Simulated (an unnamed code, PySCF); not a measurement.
B(Me)(vinyl)(NH2) (C3H8BN), SMILES C=CB(C)N.

Geometry: B3LYP-D3(BJ)/def2-SVP. The structure was generated by enumeration, and PubChem lists no compound with its InChIKey, so it may never have been made. Other conformers were not sampled.

Vertical ionisation energy (IE) and electron affinity (EA) in eV. Rows of orbital energies are one-electron estimates. Where ΔSCF, EOM or ADC give a negative EA the extra electron is unbound and the value depends on the basis.

```json
[
 {"level": "−ε(HOMO), −ε(LUMO), B3LYP/def2-TZVP (PySCF)", "IE": "7.16", "EA": "0.71"},
 {"level": "−ε(HOMO), −ε(LUMO), PBE/def2-TZVP (PySCF)", "IE": "6.24", "EA": "1.47"},
 {"level": "ΔSCF, PBE0/def2-SVPD (unnamed code), final states of multiplicity 2 and 2", "IE": "9.48", "EA": "-1.25"},
 {"level": "ΔSCF, PBE/def2-SVPD (unnamed code), final states of multiplicity 2 and 2", "IE": "[?]", "EA": "[?]"}
]
```

**Question.** Some entries are withheld; supply them. (Estimate from the structure and the level; the computed values follow.)

**Answer.** 
- ΔSCF, PBE/def2-SVPD (unnamed code), final states of multiplicity 2 and 2, IE: 9.30
- ΔSCF, PBE/def2-SVPD (unnamed code), final states of multiplicity 2 and 2, EA: -1.07

**Question.** What vertical singlet–triplet gap does ΔSCF give with PBE0/def2-SVPD (unnamed code) and with PBE/def2-SVPD (unnamed code)? (Estimate from the structure and the level; the computed values follow.)

**Answer.** 3.87 and 3.98 eV (triplet above singlet where positive).
